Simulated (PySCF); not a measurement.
Compound: Hf(C5H4BH2)Cl3, C5H6BCl3Hf (singlet state).
Bonds: Hf1–C2, Hf1–C4, Hf1–C5, Hf1–C6, Hf1–C7, Hf1–Cl14, Hf1–Cl15, Hf1–Cl16, C2–B3, C2–C4, C2–C7, C4–C5, C5–C6, C6–C7. Hydrogens: H8, H9 on B3; H10 on C4; H11 on C5; H12 on C6; H13 on C7.

Computed by this run: PBE0-D3(BJ)/def2-SVP geometry optimisation, gas phase, def2 core potentials past Kr (PySCF); density fitting, grid level 1; the optimiser is geomeTRIC in internal coordinates, started from a GFN2-xTB structure with every atom displaced at random (about 0.03 Å).

Step 6: E = -44805.6833 eV
```
atom  x, y, z in Å  |  force x, y, z in eV/Å
Hf1    -0.0428    0.2958   -1.4525   -0.172   0.114   0.025
C2      0.2880   -0.6519    0.7830    0.169   0.016  -0.024
B3      1.0055   -2.0091    0.7704    0.072  -0.036   0.072
C4     -1.1249   -0.4296    0.6801   -0.092  -0.035  -0.037
C5     -1.3687    0.9489    0.6245    0.043   0.036  -0.037
C6     -0.1116    1.6227    0.7160    0.026   0.000  -0.039
C7      0.8967    0.6529    0.8226   -0.148  -0.092  -0.045
H8      2.2113   -2.0545    0.7985   -0.003   0.013   0.006
H9      0.3603   -3.0260    0.7396   -0.028  -0.032  -0.007
H10    -1.8715   -1.2202    0.6126   -0.020   0.002   0.011
H11    -2.3367    1.4343    0.5028   -0.007  -0.002   0.027
H12     0.0273    2.7031    0.6758    0.009   0.002   0.026
H13     1.9667    0.8367    0.8801    0.085   0.031   0.039
Cl14    2.1832    0.2828   -2.2021    0.015  -0.004  -0.012
Cl15   -1.0608    2.1700   -2.4541    0.023  -0.062  -0.015
Cl16   -1.0563   -1.5898   -2.4307    0.028   0.053   0.009
```

Step 7: E = -44805.6874 eV
```
atom  x, y, z in Å  |  force x, y, z in eV/Å
Hf1    -0.0582    0.3123   -1.4567   -0.022   0.037  -0.068
C2      0.2920   -0.6568    0.7758    0.151  -0.059  -0.029
B3      1.0099   -2.0166    0.7825    0.042  -0.001   0.085
C4     -1.1200   -0.4358    0.6711   -0.156   0.045  -0.007
C5     -1.3644    0.9446    0.6163    0.024   0.021   0.023
C6     -0.1079    1.6183    0.7109    0.027  -0.011  -0.005
C7      0.8986    0.6464    0.8165   -0.043  -0.018  -0.007
H8      2.2150   -2.0585    0.8322    0.001   0.004  -0.009
H9      0.3652   -3.0355    0.7604   -0.013  -0.004  -0.021
H10    -1.8711   -1.2227    0.6089    0.004  -0.009  -0.005
H11    -2.3323    1.4318    0.5013   -0.015  -0.013   0.015
H12     0.0357    2.6985    0.6803   -0.009  -0.001   0.008
H13     1.9689    0.8348    0.8832    0.033  -0.001   0.012
Cl14    2.1712    0.2967   -2.2100   -0.034  -0.001   0.008
Cl15   -1.0707    2.1809   -2.4665   -0.003  -0.028  -0.010
Cl16   -1.0663   -1.5723   -2.4398    0.010   0.038   0.010
```

**Question.** Estimate the geometry and energy of step 8. (The exact step hangs on the optimiser's Hessian estimate; all steps are aligned on step 7, rigid shifts and turns removed.)

**Answer.** E = -44805.6884 eV, largest force 0.103 eV/Å
```
atom  x, y, z in Å  |  force x, y, z in eV/Å
Hf1    -0.0669    0.3219   -1.4622    0.044   0.007  -0.072
C2      0.2946   -0.6607    0.7710    0.057  -0.070  -0.046
B3      1.0146   -2.0204    0.7942    0.001   0.008   0.057
C4     -1.1192   -0.4384    0.6643   -0.092   0.042   0.021
C5     -1.3620    0.9430    0.6134    0.011   0.007   0.040
C6     -0.1048    1.6148    0.7086    0.017   0.000   0.012
C7      0.9001    0.6411    0.8123    0.032   0.027   0.022
H8      2.2190   -2.0591    0.8559    0.003   0.000  -0.008
H9      0.3697   -3.0403    0.7741    0.004   0.010  -0.019
H10    -1.8728   -1.2232    0.6040    0.014  -0.011  -0.010
H11    -2.3306    1.4307    0.5056   -0.008  -0.011   0.002
H12     0.0413    2.6948    0.6856   -0.013   0.001  -0.004
H13     1.9712    0.8306    0.8861   -0.014  -0.015  -0.009
Cl14    2.1627    0.3046   -2.2174   -0.041   0.000   0.015
Cl15   -1.0782    2.1850   -2.4787   -0.010  -0.005  -0.007
Cl16   -1.0730   -1.5583   -2.4503   -0.006   0.010   0.006
```

The energy changes by -0.0009 eV. The first-order estimate −F·Δx gives -0.0031 eV and the mean of the old and new forces, exact on a quadratic surface, -0.0019 eV. The step makes an angle of 77° with the force vector and moves no atom by more than 0.024 Å.

The cost below is that of the whole optimisation. Hardware: one thread, Arm Neoverse V1 (aarch64), shared host. Cost: 7.1 min, 0.98 GiB resident at most.
